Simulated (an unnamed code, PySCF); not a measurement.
Molecule: COSi (charge 0, triplet). 
Structure (B3LYP-D3(BJ)/def2-TZVP (unnamed code) minimum search):
```
C
O 1 1.1573
Si 1 1.8101 2 180.00
```
Charge 0, spin multiplicity 3.

Total electronic energies in hartree. Correlated levels leave the core frozen; radicals and triplets are spin-unrestricted; no spin-orbit term is included. No relativistic terms. Basis-set limits of correlation are two-point, X^-3; Hartree-Fock from the larger set.

| level | program | energy (Eh) |
|---|---|---|
| TPSS-D3(BJ)/def2-TZVPD | PySCF + dftd3 | -402.83935 |
| r2SCAN/def2-TZVPD | unnamed code | … |
| r2SCANh/def2-TZVPD | unnamed code | -402.70478 |
| r2SCAN0/def2-TZVPD | unnamed code | … |
| PW6B95-D4/def2-TZVPD | PySCF + dftd4 | … |
| MP2/6-31G* | unnamed code | -401.93400 |
| SCS-MP2/6-31G* | unnamed code | -401.91815 |
| CCSD(T)/cc-pV(Q+d)Z | unnamed code | -402.17622 |
| CCSD(T)/CBS(cc-pV(T+d)Z,cc-pV(Q+d)Z) | unnamed code | -402.1973 |

What belongs in the gaps?


- r2SCAN/def2-TZVPD, energy (Eh): -402.71608
- r2SCAN0/def2-TZVPD, energy (Eh): -402.68857
- PW6B95-D4/def2-TZVPD, energy (Eh): -403.19038
